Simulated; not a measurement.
Reactions of `CC(=N)C[SeH]`.

Isolated molecules relaxed with PBE0-D4/def2-TZVP; ΔE leaves out vibrations. CBS: MP2 limit from def2 TZ/QZ plus the TZ coupled-cluster correction, frozen cores. This one scheme is used for every species, atoms too. DFT in def2-TZVPP. No spin–orbit coupling; open shells (•) take unrestricted orbitals. Spin–orbit coupling would lower the free atoms: a little for C; clearly for Se. Elements past krypton have def2 core potentials. For Br, Ge, I, Se outer-core shells are correlated without core-valence functions, so the limit isn't a true one: a few kJ/mol of doubt a bond, and 10 to 20 or more in all where bonds break to atoms. Scalar relativity is left out up to krypton. Each species was taken in one conformer, which may not be the lowest.

```
                                                                         reaction  PBE0-D4 (kJ/mol)  CCSD(T)/CBS(def2) (kJ/mol)
      `CC(=N)C[SeH]` + `[F][AlH][NH][SiH3]` → `[SiH3][NH][AlH][SeH]` + `CC(=N)CF`                90                         106
                            `CC(=N)C[SeH]` + `C=C=CF` → `C=C=C[SeH]` + `CC(=N)CF`               -17                         -15
                                        `CC(=N)C[SeH]` + HBr → `CC(=N)CBr` + H₂Se                10                          10
                                                     `CC(=N)C[SeH]` → `C[Se]CC=N`                20                          18
                                                   `CC(=N)C[SeH]` → `C/N=C\[Se]C`                29                          33
`CC(=N)C[SeH]` + `[F][Ge]([F])([F])[Cl]` → `[F][Ge]([F])([Cl])[SeH]` + `CC(=N)CF`                22                          35
                                          `CC(=N)C[SeH]` + H₂ → `CC=N` + `C[SeH]`               -37                         -34
                                          `CC(=N)C[SeH]` + HI → `CC(=N)CI` + H₂Se                -1                          -6
                                          `CC(=N)C[SeH]` → 3 C• + 7 H• + N• + Se•              4546                        4514
                            `CC(=N)C[SeH]` + `C=CCN` → `C=C([SeH])CN` + `CC(C)=N`               -28                         -23
```

Largest T1 diagnostic: 0.013, for `C=C=CF`.

Wall-clock times of runs on species here (2 to 12 atoms): PBE0-D4/def2-TZVPP single point (21 runs), 0.05 to 7 s each; PBE0-D4/def2-TZVP relaxation (21 runs), 0.15 to 80 s each; PBE0-D4/def2-TZVP vibrational analysis (16 runs), 0.15 s to 4.8 min each; CCSD(T)/def2-TZVPP single point (21 runs), 0.1 s to 7.2 min each. They ran on 2 to 4 threads of various AMD EPYC, Arm Neoverse and Intel Xeon processors (where recorded). Some hosts were shared with other jobs. The program was a development build.
